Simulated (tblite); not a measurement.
Species: C₅H₁₁OSi (doublet state).
Z-matrix (Å and degrees, GFN2-xTB geometry), rows numbered from 1:
```
C 
Si  1  1.8345
C   2  1.9162  1  112.22
C   3  1.5264  2  109.92  1   161.31
O   4  1.4080  3  113.91  2   -57.57
C   5  1.4080  4  114.39  3    71.88
C   6  1.5265  5  113.88  4   -72.01
H   1  1.0757  2  123.07  3   -55.68
H   1  1.0737  2  122.29  3   124.39
H   2  1.4724  1  112.23  3  -124.18
H   3  1.0888  2  112.03  1   -77.43
H   3  1.0898  2  109.70  1    41.88
H   4  1.1021  3  109.71  2    65.81
H   4  1.0950  3  110.32  2  -175.02
H   6  1.1023  5  109.70  4    51.36
H   6  1.0951  5  104.77  4   167.38
H   7  1.0889  2  112.02  1    77.38
H   7  1.0900  2  109.74  1   -41.96
```

All values are computed: GFN2-xTB (tblite) harmonic vibrations without scaling, gas phase. Against measured fundamentals such values can be off by several per cent, at times by over 20. Modes of hydrogen on silicon can be 10 to 20 % off. One conformer, not necessarily the lowest. Open shells enter through the occupations alone, without spin polarisation, and single modes of such species can be off by tens of per cent.

Harmonic wavenumbers (cm⁻¹): 84.6, 93.8, 153.8, 193.7, 214.6, 272.6, 382.8, 399.8, 509.2, 527.7, 614.7, 620.4, 657.2, 687.1, 733.4, 773.6, 807.2, 861.2, 892.3, 956.2, 986.9, 1002.7, 1062.1, 1102.2, 1148.5, 1154.1, 1194.5, 1236.6, 1278.3, 1301.5, 1340.7, 1352.4, 1391.5, 1456.4, 1460.5, 1472.3, 1476.3, 2180.4, 2840.7, 2843.3, 2937.6, 2938.6, 2990.3, 2994.5, 2999.0, 3002.5, 3100.7, 3148.1.

A = 3721, B = 1706, C = 1310 MHz; mass 115.058 u (most abundant isotopes); point group Cs, symmetry number 1; spin multiplicity 2.

Problem. Zero-point energy?

Solution. Half the sum of the wavenumbers: 31915 cm⁻¹ = 381.78 kJ/mol.

Problem. Give the ideal-gas entropy at 298.15 K and 1 bar in the rigid-rotor, harmonic-oscillator model (classical rotation).

Solution. Translation 168.04, rotation 117.36, vibration 93.32, spin (R ln 2) 5.76: S = 384.5 J/(mol K).

Problem. And Cp and H(298.15 K) − H(0)?

Solution. Cp = 147.03 J/(mol K), of which vibrations give 113.77 (their classical limit is 48 R = 399.1); H(298.15 K) − H(0) = 25.72 kJ/mol without the zero-point energy, 15.80 from vibrations.

Problem. Which modes carry the vibrational entropy at 298.15 K?

Solution. 84.6 cm⁻¹: 15.82; 93.8 cm⁻¹: 14.98; 153.8 cm⁻¹: 10.98; 193.7 cm⁻¹: 9.17; 214.6 cm⁻¹: 8.39; 272.6 cm⁻¹: 6.61 J/(mol K); the other 42 give 27.37 together.

Problem. What must be added to the electronic energy to get the Gibbs energy at 298.15 K and 1 bar?

Solution. ZPE + [H(298.15 K) − H(0)] − T·S = 381.78 + 25.72 − 114.63 = 292.87 kJ/mol.

Problem. Blend soft modes into free rotors: weight 1/[1 + (100 cm⁻¹/ν̃)⁴] for the oscillator and the rest for a rotor with moment μB/(μ + B), μ = h/(8π²ν), B = 10⁻⁴⁴ kg m². What vibrational entropy results?

Solution. 89.60 J/(mol K) in place of 93.32, which changes −T·S at 298.15 K by +1.11 kJ/mol.

Hindered rotation and anharmonicity are outside this model. Other conformers, if any are populated, would add a mixing term that is left out.

Time and hardware: the GFN2-xTB harmonic vibrations run behind this (18 atoms in its input) took 0.68 s of wall time on one thread of Arm Neoverse V1. The host was shared with other jobs.
